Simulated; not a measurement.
C3H8BNSi can be A, `BC(=C)N1C[SiH2]1`, or B, `BC[SiH2]N=C=C`.

Isolated molecules relaxed with PBE0-D4/def2-TZVP; ΔE leaves out vibrations. CCSD(T)/CBS adds triple-zeta CCSD(T) − MP2 to the extrapolated MP2 energy (def2 sets, frozen cores). Functionals use def2-TZVPP. B3LYP here is the variant with VWN-RPA as its local correlation; programs differ in this. Each species was taken in one conformer, which may not be the lowest.

Problem. Which isomer does CCSD(T)/CBS put lower? Give the gap. (Estimate.)

Solution. The program gave: B, by 29.7 kcal/mol.

Problem. Give E(B) − E(A) in kcal/mol with ωB97M-V, B3LYP-D4, MP2/def2-TZVPP, HF/def2-TZVPP, PBE-D4, r2SCAN-D4, B2PLYP. (An estimate is asked.)

Solution. The calculation gave: ωB97M-V -31.4, B3LYP-D4 -32.3, MP2/def2-TZVPP -30.6, HF/def2-TZVPP -38.4, PBE-D4 -28.5, r2SCAN-D4 -32.0, B2PLYP -32.8. None reverses the order clearly.

Largest T1 diagnostic: 0.013.

In def2-TZVPP, CCSD(T) changes the Hartree–Fock value by +8.0 kcal/mol (the triples alone add +0.9 kcal/mol) and MP2 changes it by +7.9 kcal/mol. The D4 term adds +1.2 kcal/mol with B3LYP and +0.6 kcal/mol with PBE0; it sums over pairs of atoms, weighted by their polarisabilities, and B3LYP, whose exchange is more repulsive, gets the larger term.

Wall-clock times of runs on species here (14 atoms): PBE-D4/def2-TZVPP single point (2 runs), 3.7 to 3.8 s each; r2SCAN-D4/def2-TZVPP single point (2 runs), 6.5 to 7 s each; wB97M-V/def2-TZVPP single point (2 runs), 17 s each; CCSD(T)/def2-TZVPP single point (2 runs), 18 to 19 min each. They ran on 4 threads of Arm Neoverse V1. The hosts were shared, and the program was a development build.
